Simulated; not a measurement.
Reactions of `C[O][GaH2]`.

Calculated with an electronic-structure code (gas phase, PBE0-D4/def2-TZVP geometries, no zero-point term in ΔE). CBS: MP2 limit from def2 TZ/QZ plus the TZ coupled-cluster correction, frozen cores. This one scheme is used for every species. Functionals use def2-TZVPP. B3LYP here is the variant with VWN-RPA as its local correlation; programs differ in this. Open shells (•) are unrestricted, without spin–orbit coupling. For Ga, Ge, Mg, Se outer-core shells are correlated without core-valence functions, which leaves a few kJ/mol of doubt a bond. Scalar relativity is left out up to krypton. One conformer a species, not always the lowest. Close contacts that the SMILES don't draw, and that count in the energies: O···Ga 2.22 Å in `C[C](C)([GaH2])CO`; Ga···S 2.70 Å in `N[SiH](S)[GaH2]`.

```csv
reaction,MP2/CBS(def2) (kJ/mol),B3LYP-D4 (kJ/mol)
`C[O][GaH2]` + `CC(C)(C)CO` → `C[C](C)([GaH2])CO` + dimethyl ether,115,110
`C[O][GaH2]` + `[OH]`• → `C[O][GaH]`• + H₂O,-191,-168
`C[O][GaH2]` → `[GaH2]`• + `C[O]`•,475,393
`C[O][GaH2]` + `[OH][Mg][N]([SiH3])[SiH3]` → `C[O][GaH][OH]` + `[MgH][N]([SiH3])[SiH3]`,60,50
`C[O][GaH2]` + `CBN` → `C[B](N)[GaH2]` + CH₃OH,94,93
`C[O][GaH2]` + `CO[Si](N)(F)F` → `C[O][GaH][O]C` + `N[SiH](F)F`,54,61
`C[O][GaH2]` + `[SiH3]`• → `C[O][GaH]`• + SiH₄,-43,-56
`C[O][GaH2]` + `C[SiH](N)S` → `N[SiH](S)[GaH2]` + dimethyl ether,149,134
`C[O][GaH2]` + `C[O][GeH2][SeH]` → `C[O][GaH][SeH]` + `C[O][GeH3]`,-39,-35
`C[O][GaH2]` + `[OH][Ga]([F])[F]` → `C[O][Ga]([F])[F]` + `[OH][GaH2]`,2,3
```

**Question.** Give the CCSD(T)/CBS values in the same order. (Best estimate.)

**Answer.** Computed: 112, -167, 437, 55, 89, 58, -44, 139, -40, 2 kJ/mol.

Largest T1 diagnostic: 0.019, for `C[O]`•.

Wall-clock times of runs on species here (2 to 18 atoms): PBE0-D4/def2-TZVPP single point (28 runs), 0.2 to 7 s each on 2 to 4 threads, plus one NVIDIA H100 GPU for 2 of the runs; PBE0-D4/def2-TZVP vibrational analysis (23 runs), 0.8 s to 5.3 min each on 2 to 4 threads, plus one NVIDIA H100 GPU for 2 of the runs. They ran on various AMD EPYC, Arm Neoverse and Intel Xeon processors (where recorded). Some hosts and some GPUs were shared, and the program was a development build.
